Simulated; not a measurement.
The numbers below are computed, except where a source is named.
All-electron atom: I III in [Kr] 4d10 5s2 5p3. Code: a radial shooting solver on a logarithmic mesh with Libxc functionals. Model: non-relativistic Kohn-Sham, PBEsol, spin-polarised, spherical densities, point nucleus; open shells are filled with parallel spins first (spin-orbit coupling, left out, can overturn this in heavy ions); relativity is left out, which matters for an element this heavy.

Radial electron density D(r) = 4 pi r^2 rho(r):

| r (bohr) | D(r) (e/bohr) | spin D(r) |
|---|---|---|
| 0.004522 | 16.72 | -0.000120 |
| 0.005223 | 20.70 | -0.000116 |
| 0.005984 | 25.08 | -0.0000889 |
| 0.00691 | 30.33 | -0.0000140 |
| 0.007981 | 36.15 | 0.000143 |
| 0.009217 | 42.35 | 0.000438 |
| 0.01056 | 48.31 | 0.000921 |
| 0.01219 | 54.37 | 0.00177 |
| 0.01408 | 59.70 | 0.00315 |
| 0.01627 | 63.79 | 0.00530 |
| 0.01863 | 66.12 | 0.00835 |
| 0.02152 | 66.72 | 0.0130 |
| 0.02485 | 65.48 | 0.0196 |
| 0.0287 | 62.99 | 0.0283 |
| 0.03289 | 60.42 | 0.0386 |
| 0.03798 | 58.81 | 0.0513 |
| 0.04386 | 59.67 | 0.0644 |
| 0.05025 | 63.46 | 0.0751 |
| 0.05803 | 70.32 | 0.0812 |
| 0.06702 | 78.44 | 0.0782 |
| 0.0774 | 85.08 | 0.0635 |
| 0.08868 | 87.47 | 0.0397 |
| 0.1024 | 84.54 | 0.0109 |
| 0.1183 | 77.10 | -0.00893 |
| 0.1366 | 68.76 | -0.00415 |
| 0.1565 | 64.07 | 0.0309 |
| 0.1807 | 64.81 | 0.0924 |
| 0.2087 | 69.77 | 0.150 |
| 0.2391 | 73.52 | 0.166 |
| 0.2762 | 70.99 | 0.123 |
| 0.3189 | 59.95 | 0.0435 |
| 0.3683 | 44.15 | -0.00231 |
| 0.422 | 31.18 | 0.0471 |
| 0.4874 | 24.45 | 0.197 |
| 0.5629 | 24.81 | 0.353 |
| 0.65 | 27.62 | 0.381 |
| 0.7447 | 28.03 | 0.246 |
| 0.8601 | 24.38 | 0.0371 |
| 0.9933 | 18.09 | -0.0318 |
| 1.147 | 11.95 | 0.200 |
| 1.314 | 7.868 | 0.681 |
| 1.518 | 5.497 | 1.29 |
| 1.753 | 4.316 | 1.74 |
| 2.008 | 3.512 | 1.85 |
| 2.319 | 2.601 | 1.60 |
| 2.679 | 1.655 | 1.12 |
| 3.093 | 0.8719 | 0.634 |
| 3.544 | 0.3931 | 0.302 |
| 4.093 | 0.1366 | 0.111 |
| 4.727 | 0.03728 | 0.0318 |
| 5.459 | 0.007685 | 0.00683 |
| 6.254 | 0.001285 | 0.00118 |
| 7.223 | 0.0001355 | 0.000128 |

D(r) has 4 maxima, at r = 0.0208, 0.0887, 0.247, 0.710 bohr, and minima at 0.0392, 0.166, 0.515 bohr, inside which lie 2.00, 11.38, 28.95 electrons.

Timing: the calculation behind this took 0.18 s of wall time on one thread (processor not recorded).
